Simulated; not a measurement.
Reactions of CH3F2GaSe (`[F][Ga]([F])[CH2][SeH]`).

Isolated molecules relaxed with PBE0-D4/def2-TZVP; ΔE leaves out vibrations. CCSD(T)/CBS adds triple-zeta CCSD(T) − MP2 to the extrapolated MP2 energy (def2 sets, frozen cores). This one scheme is used for every species. DFT in def2-TZVPP. Triplets are unrestricted, without spin–orbit coupling. For Ga, Ge, Se outer-core shells are correlated without core-valence functions, which leaves a few kJ/mol of doubt a bond. Scalar relativity is left out up to krypton. Each species was taken in one conformer, which may not be the lowest.

```json
{"reaction": "`[F][Ga]([F])[CH2][SeH]` → `[CH2]` (triplet) + `[F][Ga]([F])[SeH]`", "CCSD/CBS(def2) (eV)": "3.32", "PBE0-D4 (eV)": "3.37", "PBE-D4 (eV)": "3.51", "ωB97M-V (eV)": "3.44", "CCSD(T)/CBS(def2) (eV)": "3.46"}
{"reaction": "`[F][Ga]([F])[CH2][SeH]` + CH₄ → `C[CH2][Ga]([F])[F]` + H₂Se", "CCSD/CBS(def2) (eV)": "0.04", "PBE0-D4 (eV)": "0.06", "PBE-D4 (eV)": "0.08", "ωB97M-V (eV)": "0.04", "CCSD(T)/CBS(def2) (eV)": "0.06"}
{"reaction": "`[F][Ga]([F])[CH2][SeH]` + CH₃OH → `COC[SeH]` + `[F][GaH][F]`", "CCSD/CBS(def2) (eV)": "0.71", "PBE0-D4 (eV)": "0.62", "PBE-D4 (eV)": "0.57", "ωB97M-V (eV)": "0.60", "CCSD(T)/CBS(def2) (eV)": "0.71"}
{"reaction": "`[F][Ga]([F])[CH2][SeH]` + `OPO` → `OP(O)[SeH]` + `[CH3][Ga]([F])[F]`", "CCSD/CBS(def2) (eV)": "-0.84", "PBE0-D4 (eV)": "-0.94", "PBE-D4 (eV)": "-0.99", "ωB97M-V (eV)": "-0.89", "CCSD(T)/CBS(def2) (eV)": "-0.86"}
{"reaction": "`[F][Ga]([F])[CH2][SeH]` + `C=N` → `C=NC[SeH]` + `[F][GaH][F]`", "CCSD/CBS(def2) (eV)": "0.56", "PBE0-D4 (eV)": "0.47", "PBE-D4 (eV)": "0.45", "ωB97M-V (eV)": "0.48", "CCSD(T)/CBS(def2) (eV)": "0.56"}
{"reaction": "`[F][Ga]([F])[CH2][SeH]` + `B[CH2][GeH3]` → `B[CH2][GeH2][SeH]` + `[CH3][Ga]([F])[F]`", "CCSD/CBS(def2) (eV)": "-1.22", "PBE0-D4 (eV)": "-1.22", "PBE-D4 (eV)": "-1.18", "ωB97M-V (eV)": "-1.21", "CCSD(T)/CBS(def2) (eV)": "-1.20"}
{"reaction": "`[F][Ga]([F])[CH2][SeH]` + `FC(F)F` → `FC(F)(F)[SeH]` + `[CH3][Ga]([F])[F]`", "CCSD/CBS(def2) (eV)": "0.13", "PBE0-D4 (eV)": "0.08", "PBE-D4 (eV)": "0.03", "ωB97M-V (eV)": "0.03", "CCSD(T)/CBS(def2) (eV)": "0.12"}
{"reaction": "`[F][Ga]([F])[CH2][SeH]` + NH₃ → `[NH2][Ga]([F])[F]` + `C[SeH]`", "CCSD/CBS(def2) (eV)": "-0.38", "PBE0-D4 (eV)": "-0.32", "PBE-D4 (eV)": "-0.27", "ωB97M-V (eV)": "-0.36", "CCSD(T)/CBS(def2) (eV)": "-0.34"}
{"reaction": "`[F][Ga]([F])[CH2][SeH]` + H₂ → `[CH3][Ga]([F])[F]` + H₂Se", "CCSD/CBS(def2) (eV)": "-0.83", "PBE0-D4 (eV)": "-0.80", "PBE-D4 (eV)": "-0.73", "ωB97M-V (eV)": "-0.82", "CCSD(T)/CBS(def2) (eV)": "-0.77"}
{"reaction": "`[F][Ga]([F])[CH2][SeH]` + `O[SiH](O)O` → `O[Si](O)(O)[SeH]` + `[CH3][Ga]([F])[F]`", "CCSD/CBS(def2) (eV)": "-1.25", "PBE0-D4 (eV)": "-1.29", "PBE-D4 (eV)": "-1.26", "ωB97M-V (eV)": "-1.28", "CCSD(T)/CBS(def2) (eV)": "-1.24"}
```

Largest T1 diagnostic: 0.015, for `[F][GaH][F]`.

Wall-clock times of runs on species here (2 to 11 atoms): PBE-D4/def2-TZVPP single point (24 runs), 0.1 to 3 s each on 2 to 4 threads; PBE0-D4/def2-TZVPP single point (24 runs), 0.05 to 6.5 s each on 2 to 4 threads; B97M-V/def2-TZVPP single point (23 runs), 0.15 to 12 s each on 2 to 4 threads; PBE0-D4/def2-TZVP relaxation (24 runs), 0.15 s to 1.8 min each on 2 to 4 threads; CCSD(T)/def2-TZVPP single point (24 runs), 0.1 s to 5.2 min each on 2 to 4 threads, plus one NVIDIA H100 GPU for one of the runs; PBE0-D4/def2-TZVP vibrational analysis (23 runs), 0.15 s to 3.4 min each on 2 to 4 threads. They ran on various AMD EPYC, Arm Neoverse and Intel Xeon processors (where recorded). Some hosts and some GPUs were shared, and the program was a development build.
